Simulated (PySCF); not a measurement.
**A survey of $^{29}$Si NMR shifts**

Rapidly exchanging positions averaged, single conformer, in vacuum, non-relativistic Hamiltonian. PBE0/pcSseg-1 with gauge-including orbitals; geometry from GFN2-xTB; PySCF 2.14.

Shieldings were converted by a linear fit to measured shifts: $^{29}$Si (scatter 8.9 ppm rms, 25.8 ppm with the 6 outliers that the fit left out vs TMS, solution or neat liquid). Occasional misses reach two or three times the rms, and more in compound classes unlike the fitted ones.

Problem. Give the $^{29}$Si shifts of `CC(C)(N[SiH3])[SiH2][SiH2]F`, `CN[C@](C)([SiH3])[SiH2][SiH2]F`, `CC(C)[SiH2]O`.

Solution. 
| compound | environment | δ (ppm) |
| --- | --- | --- |
| [CH3:1][C:2]([CH3:3])([NH:4][SiH3:5])[SiH2:6][SiH2:7][F:8] | Si7: silicon bonded to F, Si, 2 H | 1.7 |
| [CH3:1][C:2]([CH3:3])([NH:4][SiH3:5])[SiH2:6][SiH2:7][F:8] | Si6: silicon bonded to C, Si, 2 H | -53.7 |
| [CH3:1][C:2]([CH3:3])([NH:4][SiH3:5])[SiH2:6][SiH2:7][F:8] | Si5: silicon bonded to N, 3 H | -58.4 |
| [CH3:1][NH:2][C@:3]([CH3:4])([SiH3:5])[SiH2:6][SiH2:7][F:8] | Si7: silicon bonded to F, Si, 2 H | 1.2 |
| [CH3:1][NH:2][C@:3]([CH3:4])([SiH3:5])[SiH2:6][SiH2:7][F:8] | Si5: silicon bonded to C, 3 H | -51.6 |
| [CH3:1][NH:2][C@:3]([CH3:4])([SiH3:5])[SiH2:6][SiH2:7][F:8] | Si6: silicon bonded to C, Si, 2 H | -55.8 |
| CC(C)[SiH2]O | silicon bonded to C, O, 2 H | -14.9 |

Problem. Order these by $^{29}$Si shift, lowest first.
A. CC(C)[SiH2]O
B. C=C(OC)[SiH2]/N=C\CO
C. C1C[C@@H]([SiH]2OCCO2)N1

Solution. B (-50.6 ppm, silicon bonded to C, N, 2 H), A (-14.9 ppm, silicon bonded to C, O, 2 H), C (4.4 ppm, silicon bonded to C, 2 O, H, in a 5-membered ring).

Time and hardware: 6 timed runs behind this (PBE0/pcSseg-1 NMR shielding; inputs of 15 to 22 atoms) needed 10 to 82 s of wall time each (median 44 s), on one thread of various Arm Neoverse and Intel Xeon processors (where recorded). Some hosts were shared with other jobs.
